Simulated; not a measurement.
Coupled-cluster diagnostics for GeC₅.

Geometry of the singlet (PBE-D4/def2-SVP):

```xyz
6

Ge   -0.865    0.192   -1.641
C    -0.667   -1.052    0.130
C    -0.108    0.987    0.036
C     1.159    0.471    0.723
C    -0.191   -0.121    1.074
C     0.671   -0.476   -0.322
```

Correlated methods freeze 14 core orbitals; core or outer-core shells of Ge are correlated, in sets that lack core-valence functions. Another isomer (singlet) lies 1.81 eV lower at PBE0-D4/def2-TZVP; other spin states weren't run for this one.

Estimate the CCSD(T) correlation energy, the shares of MP2 and (T), T1 and the reference's ⟨S²⟩ for: charge 0, singlet, own geometry in def2-TZVPP; and the rough time on 4 threads of Arm Neoverse V1 on a shared host.


```json
{"state": "charge 0, singlet, own geometry", "basis": "def2-TZVPP", "correlation (eV)": "-28.821", "MP2 share (%)": "96.5", "(T) share (%)": "7.0", "T1": "0.024", "⟨S²⟩ (pure)": "0.00 (0.00)", "wall time": "1.7 min", "remarks": "large T1 (0.024), restricted SCF unstable"}
```
Customary marks for T1 are 0.02 (closed shells), 0.045 (open shells) and about 0.05 (3d metals). T1 exceeds 0.02 in 1 of 1 rows and 0.045 in 0; the higher it lies, the less the single-reference result can be trusted.
